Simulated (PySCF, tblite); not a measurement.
Isomers of C3H8O2SSi. Level: GFN2-xTB in tblite, geometry and Hessian alike; calculated harmonic values, unscaled, isolated species. This tight-binding method is rough: wavenumbers can miss measured ones by several per cent, in bad cases by 10 to 20. Modes of hydrogen on silicon and sulfur can be 10 to 20 % off. One conformer each.

Electronic energies: PBE0/pcSseg-1 single points on the GFN2-xTB geometries (PySCF, gas phase).

```
               SMILES  electronic energy, lowest = 0 (kcal/mol)
      CS[SiH2]OC(C)=O                                       6.1
      CC(=S)OCO[SiH3]                                      51.8
C[C@H]([SiH2]S)C(=O)O                                      18.6
      CS[Si@H](O)CC=O                                      11.7
     CO[Si@@H](S)CC=O                                      21.1
      O[SiH](O)SC1CC1                                       0.0
```

Q: How do GFN2-xTB zero-point energies change the relative energies?

A: 
```tsv
SMILES	ZPE (kcal/mol)	of it from modes above 1550 cm⁻¹	electronic (kcal/mol)	with ZPE, lowest = 0 (kcal/mol)	lowest mode (cm⁻¹)	rings
O[SiH](O)SC1CC1	68.0	36.0	0.0	0.0	34	1
CS[SiH2]OC(C)=O	66.3	35.3	6.1	4.4	53	0
CS[Si@H](O)CC=O	67.0	36.4	11.7	10.7	47	0
C[C@H]([SiH2]S)C(=O)O	65.6	34.7	18.6	16.2	48	0
CO[Si@@H](S)CC=O	65.6	34.7	21.1	18.7	46	0
CC(=S)OCO[SiH3]	64.9	30.9	51.8	48.8	18	0
```

The zero-point energies span 3.1 kcal/mol, from `CC(=S)OCO[SiH3]` to `O[SiH](O)SC1CC1`. The order is unchanged.

Q: And how do the electronic energies of GFN2-xTB itself compare?

A: `O[SiH](O)SC1CC1` 0.0; `CS[SiH2]OC(C)=O` 3.8; `CS[Si@H](O)CC=O` 30.3; `C[C@H]([SiH2]S)C(=O)O` 33.6; `CO[Si@@H](S)CC=O` 31.5; `CC(=S)OCO[SiH3]` 28.2 kcal/mol, lowest = 0. Against the energies above, taken from the same isomer `O[SiH](O)SC1CC1`, the largest difference is 23.6 kcal/mol.

Q: What do entropy and thermal enthalpy add at 298.15 K and 1 bar (rigid rotor, harmonic oscillator, one conformer each)?

A: 
```json
{"SMILES": "O[SiH](O)SC1CC1", "point group": "C1", "symmetry number": "1", "S (cal/(mol K))": "99.5", "H − H(0) (kcal/mol)": "6.83", "ZPE + H − H(0) − TS (kcal/mol)": "45.1"}
{"SMILES": "CS[SiH2]OC(C)=O", "point group": "Cs", "symmetry number": "1", "S (cal/(mol K))": "103.4", "H − H(0) (kcal/mol)": "7.20", "ZPE + H − H(0) − TS (kcal/mol)": "42.7"}
{"SMILES": "CS[Si@H](O)CC=O", "point group": "C1", "symmetry number": "1", "S (cal/(mol K))": "100.6", "H − H(0) (kcal/mol)": "7.05", "ZPE + H − H(0) − TS (kcal/mol)": "44.1"}
{"SMILES": "C[C@H]([SiH2]S)C(=O)O", "point group": "C1", "symmetry number": "1", "S (cal/(mol K))": "96.3", "H − H(0) (kcal/mol)": "6.62", "ZPE + H − H(0) − TS (kcal/mol)": "43.5"}
{"SMILES": "CO[Si@@H](S)CC=O", "point group": "C1", "symmetry number": "1", "S (cal/(mol K))": "103.2", "H − H(0) (kcal/mol)": "7.29", "ZPE + H − H(0) − TS (kcal/mol)": "42.1"}
```

Not tabulated: `CC(=S)OCO[SiH3]` (lowest mode only 18 cm⁻¹).

Wall-clock times with 15 atoms in the input, where recorded: PBE0/pcSseg-1 NMR shielding in PySCF (6 runs), 29 to 52 s each. They ran on one thread of Arm Neoverse N1 or Arm Neoverse V1 (where recorded). Some hosts were shared with other jobs, which can slow a run.
